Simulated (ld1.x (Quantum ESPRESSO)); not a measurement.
## How hard is this americium (Am) TM potential?

```
Element                 : americium
Generator               : ld1.x (Quantum ESPRESSO) 7.5
Type                    : norm-conserving Troullier–Martins (Kleinman–Bylander form)
Functional              : LDA (PZ)
Relativity              : scalar-relativistic
Frozen core             : [Rn] 5f6
Valence charge          : 3
Reference configuration : 6d1 7s0 7p0 (charge +2)
Partial waves           : 7s (bound, empty): rc 2.70 bohr; 7p (bound, empty): rc 3.20 bohr; 6d (bound): rc 2.05 bohr
Local potential         : all-electron potential smoothed inside 2.80 bohr (lloc = -2)
Core correction         : none
```

The pseudo-atom Hamiltonian at the reference potential is diagonalised in spherical Bessel functions j_l(qr) that vanish at 20 bohr, with q² up to the cutoff. All-electron valence levels (Ry): 7s -1.1701, 7p -0.7694, 6d -1.0833.

Question: How do the lowest levels (Ry) of each channel move with the cutoff, and are there ghosts?

Answer:

| cutoff (Ry) | s #1 | s #2 | p #1 | p #2 | d #1 | f #1 | f #2 | Σ f·Δε (mRy) |
| --- | --- | --- | --- | --- | --- | --- | --- | --- |
| 8 | -1.1647 | -0.6685 | -0.7618 | -0.3495 | -1.0704 | -0.3369 | -0.1855 | 12.9 |
| 10 | -1.1677 | -0.6903 | -0.7674 | -0.3582 | -1.0802 | -0.3371 | -0.1857 | 3.1 |
| 12 | -1.1682 | -0.6924 | -0.7690 | -0.3606 | -1.0822 | -0.3372 | -0.1857 | 1.1 |
| 15 | -1.1683 | -0.6934 | -0.7691 | -0.3607 | -1.0823 | -0.3372 | -0.1857 | 1.0 |
| 18 | -1.1693 | -0.6981 | -0.7692 | -0.3609 | -1.0826 | -0.3372 | -0.1857 | 0.7 |
| 21 | -1.1698 | -0.6997 | -0.7692 | -0.3609 | -1.0830 | -0.3372 | -0.1857 | 0.3 |
| 400 | -1.1701 | -0.7008 | -0.7694 | -0.3611 | -1.0833 | -0.3372 | -0.1857 | 0.0 |

Result: ghost states, extra bound levels that the all-electron valence spectrum of the same l lacks: s at -9.5 eV, p at -3.1 eV (a true bound ghost makes a file unfit for plane-wave use); 10 mRy is reached at 10 Ry and 1 mRy at 15 Ry.

Its largest configuration-test error is +501 meV.

Time and hardware: the run behind this needed 5 s (wall time) on one thread (processor not recorded).
